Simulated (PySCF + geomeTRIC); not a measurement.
Species: CH$_{3}$O$_{2}$Si, SMILES `O=C(O)[SiH2]` (charge 0, multiplicity 2).

Q: Give a relaxed geometry from PBE0-D4/def2-TZVP (PySCF + geomeTRIC).

A: One answer among several that fit: the end point of this relaxation (other conformers can exist; outside a Z-matrix the atoms follow the SMILES, hydrogens last).
Z-matrix (Å, degrees):
```
C
O 1 1.2025
O 1 1.3461 2 122.85
H 3 0.9710 1 107.02 2 0.05
Si 1 1.9064 2 123.68 3 -177.31
H 5 1.4805 1 109.30 2 -20.90
H 5 1.4835 6 113.88 1 127.91
```
